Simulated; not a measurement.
`CN[SiH2]F` + Cl• → `C[N][SiH2]F`• + HCl at 298.15 K and 1 bar (hydrogen abstraction from the N–H bond).

Program: an electronic-structure code. Geometries: PBE0-D4/def2-TZVP. ΔE: electronic, gas phase. CCSD(T)/CBS is the MP2 limit (def2-TZVPP, def2-QZVPP) plus CCSD(T) − MP2 in def2-TZVPP, frozen cores. This one scheme is used for every species, atoms too. Open shells (•) are unrestricted, without spin–orbit coupling. Spin–orbit coupling would lower the free atoms: a little for Cl. Each species was taken in one conformer, which may not be the lowest.

```json
{"species": "`CN[SiH2]F`", "CCSD(T)/CBS energy (Eh)": "-485.32263", "H − E (kJ/mol)": "214.9", "S (J/(mol·K))": "317.2"}
{"species": "Cl•", "CCSD(T)/CBS energy (Eh)": "-459.70966", "H − E (kJ/mol)": "6.2", "S (J/(mol·K))": "168.3"}
{"species": "`C[N][SiH2]F`•", "CCSD(T)/CBS energy (Eh)": "-484.63769", "H − E (kJ/mol)": "176.6", "S (J/(mol·K))": "333.8"}
{"species": "HCl", "CCSD(T)/CBS energy (Eh)": "-460.38127", "H − E (kJ/mol)": "26.6", "S (J/(mol·K))": "186.8"}
```

H − E and S are ideal-gas, rigid-rotor, harmonic terms from PBE0-D4/def2-TZVP, for one conformer and one mirror image of each species, with the whole ground term of open shells counted as degenerate. 1 Eh = 2625.50 kJ/mol, R = 8.31446 J/(mol·K).

Problem. By hand: ΔE, ΔH, ΔS and ΔG.

Solution. ΔE = (-484.63769) + (-460.38127) − (-485.32263) − (-459.70966) = 0.01333 Eh = 35.0 kJ/mol. Δ(H − E) = 176.6 + 26.6 − 214.9 − 6.2 = -17.9, so ΔH = 17.1 kJ/mol. ΔS = 333.8 + 186.8 − 317.2 − 168.3 = 35.1 J/(mol·K). ΔG = 17.1 − 298.15 × (35.1)/1000 = 6.6 kJ/mol.

Problem. By hand: the equilibrium constant, and the temperature at which ΔG would vanish if ΔH and ΔS stayed fixed.

Solution. log₁₀ K = −ΔG/(RT ln 10) = -1.2. ΔG = 0 at ΔH/ΔS = 487 K.

TΔS isn't small against ΔH here. A doubt of 5 kJ/mol in ΔE shifts log₁₀ K by 0.9 here. Other conformers and mirror images would add mixing entropy, several J/(mol·K) or more a flexible species. Modes under 60 cm⁻¹, often nearly free rotors, make the harmonic entropy too high. These are equilibria of isolated gas molecules and say nothing of rates. Largest T1 diagnostic: 0.015 (customary marks: 0.02 for closed shells, 0.045 for open ones).

Wall times of runs on species here (2 to 10 atoms): CCSD(T)/def2-QZVPP single point, 0.95 s on 2 threads; PBE0-D4/def2-TZVPP single point (3 runs), 0.2 to 4 s each on 2 to 4 threads; CCSD(T)/def2-TZVPP single point (3 runs), 0.25 s to 2.9 min each on 2 to 4 threads, plus one NVIDIA H100 GPU for one of the runs; MP2/def2-QZVPP single point (2 runs), 19 to 23 s each on 2 to 4 threads; PBE0-D4/def2-TZVP relaxation (3 runs), 0.65 to 42 s each on 2 to 4 threads; PBE0-D4/def2-TZVP vibrational analysis (3 runs), 1.5 s to 3.2 min each on 2 to 4 threads. They ran on AMD EPYC 7R13 or Arm Neoverse V2 (where recorded). Some hosts and some GPUs were shared, and the program was a development build.
